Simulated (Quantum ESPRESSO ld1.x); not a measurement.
Values are calculated unless marked as measured or tabulated.
Species: Fm70+. Configuration: [Ar] 3d10 4s2. Code: ld1.x of Quantum ESPRESSO 7.5. Model: scalar-relativistic Kohn-Sham, exchange-only LDA, spin-polarised, spherical densities, point nucleus.

Radial electron density D(r) = 4 pi r^2 rho(r):

| r (bohr) | D(r) (e/bohr) |
|---|---|
| 0.0008046 | 27.39 |
| 0.0009072 | 31.59 |
| 0.001015 | 36.00 |
| 0.001144 | 41.29 |
| 0.00129 | 47.20 |
| 0.001443 | 53.28 |
| 0.001627 | 60.42 |
| 0.001834 | 68.18 |
| 0.002068 | 76.51 |
| 0.002313 | 84.74 |
| 0.002608 | 93.91 |
| 0.002941 | 103.3 |
| 0.003289 | 112.0 |
| 0.003708 | 121.0 |
| 0.004181 | 129.3 |
| 0.004714 | 136.6 |
| 0.005273 | 142.1 |
| 0.005945 | 146.3 |
| 0.006703 | 148.4 |
| 0.007498 | 148.3 |
| 0.008454 | 146.1 |
| 0.009531 | 142.1 |
| 0.01075 | 136.9 |
| 0.01202 | 131.9 |
| 0.01355 | 127.6 |
| 0.01528 | 125.8 |
| 0.01709 | 127.4 |
| 0.01927 | 133.6 |
| 0.02173 | 144.3 |
| 0.0245 | 158.4 |
| 0.0274 | 172.7 |
| 0.03089 | 186.1 |
| 0.03483 | 194.3 |
| 0.03896 | 195.1 |
| 0.04393 | 187.8 |
| 0.04953 | 174.1 |
| 0.05585 | 158.5 |
| 0.06246 | 147.2 |
| 0.07043 | 143.0 |
| 0.07941 | 148.2 |
| 0.08882 | 158.4 |
| 0.1001 | 168.1 |
| 0.1129 | 168.5 |
| 0.1273 | 154.8 |
| 0.1424 | 130.5 |
| 0.1605 | 98.25 |
| 0.181 | 67.58 |
| 0.2025 | 45.32 |
| 0.2283 | 29.27 |
| 0.2574 | 19.11 |
| 0.2902 | 12.12 |
| 0.3246 | 7.206 |
| 0.366 | 3.497 |
| 0.4126 | 1.360 |
| 0.4615 | 0.4461 |
| 0.5204 | 0.1019 |
| 0.5867 | 0.01681 |
| 0.6615 | 0.001931 |
| 0.74 | 0.0001781 |

D(r) has 3 maxima, at r = 0.00703, 0.0371, 0.107 bohr, and minima at 0.0154, 0.0699 bohr, inside which lie 1.85, 10.86 electrons.

The calculation behind this took 0.75 s on one thread of Intel Xeon at 2.6 GHz. The host was shared, so the time is rough.
